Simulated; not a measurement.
The gradient vanishes at this geometry of [TeH3]− (point group C2v).

```xyz
4

Te    -0.5396     0.0000     0.0000
H     -0.2794     0.0000     1.9090
H     -0.2794     0.0000    -1.9090
H      1.0983     0.0000     0.0000
```
Charge -1, spin multiplicity 1.

Minimum or saddle, according to frozen-core MP2/def2-TZVPD with def2 ECPs, restricted?

Minimum. Harmonic wavenumbers (cm⁻¹): 723, 785, 793, 1011, 1386, 2210.
